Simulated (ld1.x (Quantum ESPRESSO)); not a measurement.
Scattering properties, TM potential for Ca

* Element: Ca
* Generator: ld1.x (Quantum ESPRESSO) 7.5
* Type: norm-conserving Troullier–Martins (Kleinman–Bylander form)
* Functional: Wu–Cohen
* Relativity: scalar-relativistic
* Frozen core: [Ar]
* Valence charge: 2
* Reference configuration: 3d0 4s1 4p0 (charge +1)
* Partial waves: 4s (bound): rc 3.35 bohr; 4p (bound, empty): rc 3.25 bohr; 4f channel at 0.45 Ry: rc 3.15 bohr; 3d (bound, empty): rc 2.65 bohr
* Local potential: the d channel
* Core correction: none

The phase is arctan(r·u′/u) with u = r·R(r), unwrapped; energies in Ry, scanned from -3 to 5 Ry. A pole is an energy at which the radial function vanishes at the test radius. The pseudo phase is shifted by a multiple of π to meet the all-electron one at the reference energy, and phase errors are pseudo minus all-electron; the curves can meet again beyond the range given. Levels narrower than the energy grid can be missing from the lists of poles.

| channel | radius (bohr) | reference energy (Ry) | poles, all-electron | poles, pseudo | unbroken range about the reference energy with phases within 0.05 rad | phase error 1 Ry above the reference energy (rad) |
| --- | --- | --- | --- | --- | --- | --- |
| s | 3.66 | -0.65 | 0.23, 4.40 | 0.18, 2.88 | below 0.8 | -0.015 |
| p | 3.66 | -0.43 | -2.55, 0.81 | -1.11, 0.82, 4.49 | -1.0 to 2.0 | +0.004 |
| d | 3.66 | -0.61 | -0.50, 1.83 | -0.49, 2.29 | below 0.0 | +0.295 |
| f | 3.66 | 0.45 | 1.85 | 1.83, 4.28 | below 2.6 | -0.002 |

Note: ghost states, extra bound levels that the all-electron valence spectrum of the same l lacks: s at -57.6 eV, p at -15.3 eV. A true bound ghost makes a file unfit for plane-wave use.

Phases in the p channel:

```csv
E (Ry),all-electron,pseudo
-3.00,1.382,1.388
-2.52,-1.707,1.364
-2.04,-1.800,1.329
-1.56,-1.859,1.266
-1.08,-1.979,-1.875
-0.60,-2.412,-2.409
-0.12,-4.101,-4.095
0.36,-4.577,-4.573
0.84,-4.718,-4.716
1.32,-4.810,-4.813
1.80,-4.921,-4.942
2.28,-5.192,-5.380
2.76,-6.745,-7.284
3.24,-7.556,-7.667
3.72,-7.716,-7.772
4.20,-7.786,-7.828
4.68,-7.830,-7.869
```

Timing: the run behind this took 3.6 s of wall time on one thread (processor not recorded).
